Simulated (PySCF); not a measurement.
## Substituent chemical shifts

Parent skeleton `[CH3:1][CH:2]1[O:3][CH2:4][C:5](=[O:6])[SiH2:7]1`; one hydrogen on atom 1 is replaced by X. Hydrogens on one atom are averaged.

PySCF 2.14 calculation with structure optimised with GFN2-xTB and shieldings: GIAO PBE0/pcSseg-1; non-relativistic Hamiltonian, gas phase, one computed conformer.

δ = σ(ref) − σ, references computed at the same level: 13C (186.93 ppm), 29Si (349.16 ppm), 1H (31.72 ppm) vs TMS; 17O (336.08 ppm) vs H2O.

(1) Order these by the shift of O3, most shielded first.
A. X = CONH2
B. X = CH2OCH3
C. X = CH2OH
D. X = CH2F
E. X = CH2SiH3
F. X = allyl

(2) Order these by the shift of H(C1), most shielded first.
A. X = OC2H5
B. X = CH2SiH3
C. X = CH2OCH3
D. X = CONH2
E. X = CH2F

(3) Order these by the shift of C1, most shielded first.
A. X = CH2OCH3
B. X = CH2SiH3
C. X = isopropenyl
D. X = allyl
E. X = OC2H5
F. X = CONH2

Answers

(1) A (39.4 ppm), C (42.2 ppm), D (46.5 ppm), B (50.6 ppm), F (52.3 ppm), E (57.5 ppm).

(2) B (1.85 ppm), C (2.28 ppm), E (2.43 ppm), D (2.86 ppm), A (4.02 ppm).

(3) B (30.9 ppm), D (35.7 ppm), A (37.8 ppm), F (40.6 ppm), C (44.9 ppm), E (75.9 ppm).

Unscaled 17O shifts of doubly bonded oxygen tend to come out too high, by tens of ppm or more. Experimental scales use liquid or dissolved standards, which lie at an offset from isolated H2O (liquid H2O: subtract about 36 ppm).

Run times: 9 timed runs behind this (PBE0/pcSseg-1 NMR shielding; inputs of 18 to 22 atoms) needed 45 s to 1.9 min of wall time each (median 89 s), on one thread of Arm Neoverse N1 or Arm Neoverse V2. The hosts were shared with other jobs, which can slow a run.
